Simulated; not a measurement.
Reactions of `OC(O)C[SiH3]`.

Gas-phase electronic energies from the program, PBE0-D4/def2-TZVP geometries. CCSD(T)/CBS is the MP2 limit (def2-TZVPP, def2-QZVPP) plus CCSD(T) − MP2 in def2-TZVPP, frozen cores. This one scheme is used for every species. Functionals use def2-TZVPP. B3LYP here is the variant with VWN-RPA as its local correlation; programs differ in this. def2 core potentials past Kr. For Sn outer-core shells are correlated without core-valence functions, which leaves a few kJ/mol of doubt a bond. Each species was taken in one conformer, which may not be the lowest.

```tsv
reaction	B2PLYP (kJ/mol)	CCSD/CBS(def2) (kJ/mol)	B3LYP-D4 (kJ/mol)
`OC(O)C[SiH3]` + `BCS` → `BCSC[SiH3]` + `OCO`	18	20	16
`OC(O)C[SiH3]` + `OB(O)O` → `OB(O)OC[SiH3]` + `OCO`	95	101	92
`OC(O)C[SiH3]` + `[OH][Al]([O][SiH3])[O][SiH3]` → `[SiH3][O][Al]([O][SiH3])[O][SiH3]` + `CC(O)O`	-122	-120	-119
`OC(O)C[SiH3]` + `[OH][Sn][OH]` → `[OH][Sn][O][SiH3]` + `CC(O)O`	-119	-117	-117
`OC(O)C[SiH3]` + `[SiH3]C#CS` → `[SiH3]C#CS[SiH3]` + `CC(O)O`	-71	-68	-69
`OC(O)C[SiH3]` + NH₃ → `NC(O)O` + `C[SiH3]`	-6	0	-3
`OC(O)C[SiH3]` + `[NH2][AlH][Cl]` → `[SiH3][NH][AlH][Cl]` + `CC(O)O`	-61	-60	-59
`OC(O)C[SiH3]` + `[CH3][Al]([F])[CH2]O` → `[CH3][Al]([SiH3])[CH2]O` + `OC(O)CF`	264	266	258
`OC(O)C[SiH3]` → `CC(O)O[SiH3]`	-89	-87	-87
`OC(O)C[SiH3]` + H–F → `OC(O)CF` + SiH₄	68	81	69
```

Give the CCSD(T)/CBS values in the same order. (An estimate is asked.)

Computed: 19, 103, -115, -113, -68, 2, -58, 266, -84, 85 kJ/mol.

Largest T1 diagnostic: 0.018, for `[OH][Sn][OH]`.

Wall times of runs on species here (2 to 16 atoms): PBE0-D4/def2-TZVPP single point (24 runs), 0.15 to 5.5 s each on 2 to 8 threads, plus one NVIDIA H100 GPU for 2 of the runs; PBE0-D4/def2-TZVP vibrational analysis (15 runs), 1.2 s to 3.5 min each on 2 to 8 threads, plus one NVIDIA H100 GPU for one of the runs. They ran on various AMD EPYC and Arm Neoverse processors (where recorded). Some hosts and some GPUs were shared with other jobs. The program was a development build.
